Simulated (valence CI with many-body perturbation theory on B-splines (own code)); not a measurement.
**Questions on Rn LVI**

Level of theory: valence CI with perturbative core correlation (CI+MBPT): three valence electrons over a frozen Dirac-Fock core [Ar] 3d10, radial functions for each j: 11 s, 11 p, 9 d, 7 f, 5 g, 2 h, 1 i, with the one-electron correlation potential Σ1, the two-electron term Σ2, the three-electron term Σ3, Breit, model QED; selected CI, second order for the rest (own B-spline code, finite nucleus).

No measured spectrum was set against this ion. As an estimate, large intervals hold to a few tenths of a per cent, small ones and those within an open d or f shell to about a per cent.

Levels are named by their leading jj configuration (3d3/2^4 stands for four electrons in 3d with j = 3/2), which in mixed levels can hold well under half, so a name can repeat and another be missing.

Rates and lifetimes use the calculated energies. Strong lines usually hold to 10 to 20 %, long lifetimes can be off by a factor of two.

What is the ground level?

(4s^2 4p1/2) J=1/2, composition 100 % 4s2.4p 2P°, g = 0.655.

Name the longest-lived excited levels whose lifetime is computed, and their main decay.

(4s 4p3/2 4d5/2) J=9/2 at 58.006 Ry lives 20.3 ns, mostly by M1 to (4s 4p1/2 4d5/2) J=7/2; (4s^2 4p3/2) J=3/2 at 16.128 Ry lives 9.42 ns, mostly by E1 to (4s 4p1/2^2) J=1/2.

Among levels below 71.530 Ry, which E1 lines absorb most strongly from the ground level?

to (4s^2 4d3/2) J=3/2 at 2.919 nm, f = 0.903; to (4s 4p1/2 4p3/2) J=3/2 at 3.474 nm, f = 0.469; to (4s 4p1/2 4p3/2) J=1/2 at 3.451 nm, f = 0.414.

What are the static dipole polarisabilities of the lowest levels?

(4s^2 4p1/2) J=1/2 0.0134 bohr³, of which the core gives 0.000976.

What is the ionisation energy?

3511.5 eV; NIST lists 3510 ± 5 eV (theoretical).

Where does the other parity begin?

At (4s 4p1/2^2) J=1/2, 9.515 Ry.

How well does LS coupling describe the low levels?

Among the lowest 20 levels the leading LS term, summed over configurations, holds 66 % on average. For single configurations the figures are 65 % in LS and 98 % in jj coupling. Terms mix most in the J = 3/2 level at 40.810 Ry, where the leading one holds 33 %.

Timing: the run behind this took 96 s on one thread of Arm Neoverse V2. The host was shared with other jobs, which can slow a run.
